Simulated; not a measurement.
Reactions of F₂H₅NO₂Si₂, SMILES `O[SiH2]N[Si](O)(F)F`.

Isolated molecules relaxed with PBE0-D4/def2-TZVP; ΔE leaves out vibrations. CCSD(T)/CBS is the MP2 limit (def2-TZVPP, def2-QZVPP) plus CCSD(T) − MP2 in def2-TZVPP, frozen cores. This one scheme is used for every species. Open shells (•) are unrestricted, without spin–orbit coupling. One conformer a species, not always the lowest.

```csv
reaction,CCSD(T)/CBS(def2) (kJ/mol)
`O[SiH2]N[Si](O)(F)F` + `CBO` → `C[Si](O)(F)F` + `OBN[SiH2]O`,?
`O[SiH2]N[Si](O)(F)F` + `CN[SiH3]` → `CN([SiH3])[SiH2]O` + `N[Si](O)(F)F`,-1
`O[SiH2]N[Si](O)(F)F` + `N[Si](O)(Cl)Cl` → `O[SiH2]N[Si](O)(Cl)Cl` + `N[Si](O)(F)F`,-3
`O[SiH2]N[Si](O)(F)F` + `BO` → `O[SiH](F)F` + `OBN[SiH2]O`,-26
`O[SiH2]N[Si](O)(F)F` + `CO[SiH](O)Cl` → `CO[Si](O)(F)F` + `O[SiH2]N[SiH](O)Cl`,?
`O[SiH2]N[Si](O)(F)F` → `[NH][SiH2]O`• + `O[Si](F)F`•,547
`O[SiH2]N[Si](O)(F)F` + `C[SiH](O)O` → `O[SiH2]C[SiH](O)O` + `N[Si](O)(F)F`,56
`O[SiH2]N[Si](O)(F)F` + `NC=O` → `O=CN[SiH2]O` + `N[Si](O)(F)F`,?
`O[SiH2]N[Si](O)(F)F` → `O[Si](O)(F)N[SiH2]F`,-5
`O[SiH2]N[Si](O)(F)F` + `N[SiH2][SiH3]` → `O[SiH2]N[SiH2][SiH3]` + `N[Si](O)(F)F`,-5
```

(1) Fill in the missing values. (Best estimate.)

Largest T1 diagnostic: 0.016, for `NC=O`.

Results:

(1) Computed: `O[SiH2]N[Si](O)(F)F` + `CBO` → `C[Si](O)(F)F` + `OBN[SiH2]O`: -30.4 kJ/mol; `O[SiH2]N[Si](O)(F)F` + `CO[SiH](O)Cl` → `CO[Si](O)(F)F` + `O[SiH2]N[SiH](O)Cl`: +6.7 kJ/mol; `O[SiH2]N[Si](O)(F)F` + `NC=O` → `O=CN[SiH2]O` + `N[Si](O)(F)F`: -1.4 kJ/mol.

Wall times of runs on species here (5 to 14 atoms): PBE0-D4/def2-TZVPP single point (23 runs), 0.3 to 12 s each on 2 to 4 threads, plus one NVIDIA H100 GPU for 7 of the runs; PBE0-D4/def2-TZVP vibrational analysis (12 runs), 7 s to 2.8 min each on 2 to 4 threads. They ran on various AMD EPYC and Arm Neoverse processors (where recorded). Some hosts and some GPUs were shared, so the times are rough. The program was a development build.
